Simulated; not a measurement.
Results of a calculation; reference values are marked as such.
Question: Am30+, configuration [Kr] 4d10 4f14 5s1 5p3 5d1 (not the ground configuration). Code: a radial shooting solver on a logarithmic mesh with Libxc functionals. Model: Dirac Kohn-Sham, revPBE, spin-unpolarised, spherical densities, finite nucleus; open shells fill j = l - 1/2 first; Fermi nuclear charge, rms radius 5.9048 fm. Some entries of the table are withheld. Estimate them.

orbital  occ.  eigenvalue (eV)  <r^2> (bohr^2)
1s1/2       2        -125959.9       0.0002391
2s1/2       2        -24519.48        0.003500
2p1/2       2        -23730.40        0.002390
2p3/2       4        -19233.82        0.003550
3s1/2       2        -6881.021         0.02262
3p1/2       2        -6515.687         0.02022
3p3/2       4        -5467.952         0.02626
3d3/2       4        -4886.721             (1)
3d5/2       6        -4677.545             (2)
4s1/2       2        -2387.799          0.1029
4p1/2       2        -2219.842          0.1019
4p3/2       4        -1937.187          0.1272
4d3/2       4        -1669.057             (3)
4d5/2       6        -1616.843             (4)
4f5/2       6        -1264.816          0.1193
4f7/2       8        -1250.438          0.1227
5s1/2       1        -1106.047          0.3799
5p1/2       2        -1033.878             (5)
5p3/2       1        -945.7740             (6)
5d3/2       1        -832.6590          0.5116
5d5/2       0        -816.4382          0.5334
5f5/2       0        -678.2882          0.6013
5f7/2       0        -674.0094          0.6108
6s1/2       0        -645.3740           1.056
6p1/2       0        -610.5966             (7)
6p3/2       0        -571.3528             (8)
6d3/2       0        -515.5976           1.403
6d5/2       0        -507.9715           1.447

Answer: 
(1) 3d3/2 <r^2> (bohr^2): 0.01960
(2) 3d5/2 <r^2> (bohr^2): 0.02119
(3) 4d3/2 <r^2> (bohr^2): 0.1243
(4) 4d5/2 <r^2> (bohr^2): 0.1319
(5) 5p1/2 <r^2> (bohr^2): 0.3962
(6) 5p3/2 <r^2> (bohr^2): 0.4705
(7) 6p1/2 <r^2> (bohr^2): 1.114
(8) 6p3/2 <r^2> (bohr^2): 1.270

The run behind this took 0.15 s (wall time) on one thread (processor not recorded).
